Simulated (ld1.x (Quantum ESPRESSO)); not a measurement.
PBE PAW dataset for Ac (Z = 89), scalar-relativistic all-electron reference.

```
Element                 : actinium
Generator               : ld1.x (Quantum ESPRESSO) 7.5
Type                    : PAW
Functional              : PBE
Relativity              : scalar-relativistic
Frozen core             : [Xe] 4f14 5d10
Valence charge          : 11
Reference configuration : 6s2 6p6 6d2 7s1 7p0
Partial waves           : 6s (bound): rcut 2.30, rcutus 2.80 bohr; 7s (bound): rcut 2.30, rcutus 2.80 bohr; 6p (bound): rcut 2.85, rcutus 3.90 bohr; 7p (bound, empty): rcut 2.85, rcutus 3.90 bohr; 6d (bound): rcut 2.15, rcutus 2.90 bohr; 6d channel at 0.45 Ry: rcut 2.15, rcutus 2.90 bohr; 5f channel at 0.05 Ry: rcut 3.00, rcutus 4.15 bohr; 5f channel at 1.7 Ry: rcut 3.00, rcutus 4.15 bohr
Local potential         : all-electron potential smoothed inside 2.10 bohr (lloc = -1)
Core correction         : Bessel-smoothed model core, default radius (core density twice the valence density)
Augmentation charge     : BESSEL, radius 1.90 bohr
```

Problem. Is the overlap operator S = 1 + Σ q|β⟩⟨β| positive definite (Bessel basis up to 400 Ry)?

Solution. No: its lowest eigenvalue is -0.490, in the p channel, so the generalised eigenproblem breaks down once the basis is large enough.

Test run stopped at test 1 of 7 (negative rho).

The ghost test of this file was not conclusive. Its overlap operator is not positive definite in a basis up to 400 Ry (lowest eigenvalue p -0.49), so the file is unfit for use: the generalised eigenproblem breaks down once the basis is large enough, and its test numbers describe a broken file.

Run time: the calculation behind this needed 2.5 s on one thread (processor not recorded).
